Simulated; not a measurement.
The gradient vanishes at this geometry of [HfCl3]+.

```xyz
4

Hf     0.1397     0.4953     0.2971
Cl     1.9967    -0.4536    -0.5790
Cl    -0.8467    -1.0036     1.6746
Cl    -1.2898     0.9619    -1.3927
```
Charge +1, spin multiplicity 1.

**Question.** Is this stationary point a minimum or a saddle point for r2SCAN/def2-TZVP with def2 ECPs, unrestricted? Give the evidence from the Hessian.

**Answer.** Minimum. Modes (cm⁻¹): 88, 114, 114, 433, 438, 438. No other multiplicity that converged ends lower. At this point <S²> = 0.00. Spin–orbit coupling is left out, which matters for heavy atoms.
